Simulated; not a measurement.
Ionisation of the einsteinium ion Es2+, [Rn] 5f11, to [Rn] 5f10 as the strength of local exchange is varied. All-electron calculation, scalar-relativistic Kohn-Sham, Slater X-alpha exchange (alpha = 2/3 is LDA exchange), no correlation, spin-polarised, spherical densities, point nucleus; open shells are filled with parallel spins first (spin-orbit coupling, left out, can overturn this in heavy ions). Program: a radial shooting solver on a logarithmic mesh with Libxc functionals.

alpha,E(Es2+) (hartree),exchange (hartree),IE (eV),-e of the level emptied (eV),<r> of it (bohr)
0.645,-33786.5071,-496.4120,23.281,16.293 (5f),1.167
0.667,-33803.6056,-513.6196,23.758,16.722 (5f),1.161
0.689,-33820.7133,-530.8452,24.240,17.157 (5f),1.156
0.716,-33841.7216,-552.0104,24.840,17.700 (5f),1.149
0.775,-33887.6768,-598.3545,26.181,18.920 (5f),1.135
0.935,-34012.6328,-724.6833,30.012,22.449 (5f),1.101

NIST Atomic Spectra Database: 22.7 +/- 0.4 eV (semi-empirical). The central value is not met in this range of alpha. Open shells are spherical and high-spin; term and fine-structure splittings are not resolved. Spin-orbit splitting is averaged out at the scalar-relativistic level.

Run times: 12 timed runs behind this needed 0.52 to 0.54 s of wall time each (median 0.54 s), on one thread (processor not recorded).
